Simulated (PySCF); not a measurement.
## Two probes of the same atoms: core binding energy and nuclear shielding

Species: Ti(C5H4Me)(NH2)3, C6H13N3Ti (singlet state).
Bonds: Ti1–C2, Ti1–C4, Ti1–C5, Ti1–C6, Ti1–C7, Ti1–N15, Ti1–N18, Ti1–N21, C2–C3, C2–C4, C2–C7, C4–C5, C5–C6, C6–C7. Hydrogens: H8, H9, H10 on C3; H11 on C4; H12 on C5; H13 on C6; H14 on C7; H16, H17 on N15; H19, H20 on N18; H22, H23 on N21.

Binding energies: delta-SCF UKS SCAN, pcX-2 on the ionised atom (unc-x2c-TZVPall on a metal), pcseg-1 elsewhere, spin-free X2C in PySCF 2.14.0. Shieldings: GIAO B3LYP/pcSseg-1 (pcSseg-2 on Ti), non-relativistic, same geometry.

| atom | C 1s (eV) |
| --- | --- |
| C2 | 289.95 |
| C3 | 290.53 |
| C4 | 289.76 |
| C5 | 289.75 |

Question: What are the absolute isotropic shieldings of these atoms?

Answer: 
```tsv
atom	environment	C 1s (eV)	isotropic shielding (ppm)
C5	carbon bonded to 2 C, Ti and H	289.75	69.3
C4	carbon bonded to 2 C, Ti and H	289.76	61.7
C2	carbon bonded to 3 C and Ti	289.95	51.4
C3	carbon bonded to C and 3 H	290.53	160.3
```

Question: Among the listed atoms, is the one with the highest binding energy also the least shielded?

Answer: No. The highest binding energy is at C3 (290.53 eV, shielding 160.3 ppm), the lowest shielding at C2 (51.4 ppm, 289.95 eV).

By binding energy: C5 ≈ C4 < C2 < C3. By shielding: C2 < C4 < C5 < C3.

Of atoms equivalent by bonding only the ionised one is listed; its partners' own values can differ in this conformer. Geometry: PBE0-D3(BJ)/def2-SVP; no solvent, vibrations or thermal averaging. Metal 2p energies of this one-determinant scheme are less reliable than its 1s energies.

Time and hardware: of two timed runs behind this (inputs of 23 atoms), the shorter took 28 s of wall time and the longer 97 s, on 2 threads of AMD EPYC 9R45. Of these: B3LYP/pcSseg-1 Ti:pcSseg-2 NMR shielding, 28 s. The hosts were shared, so the times are rough.
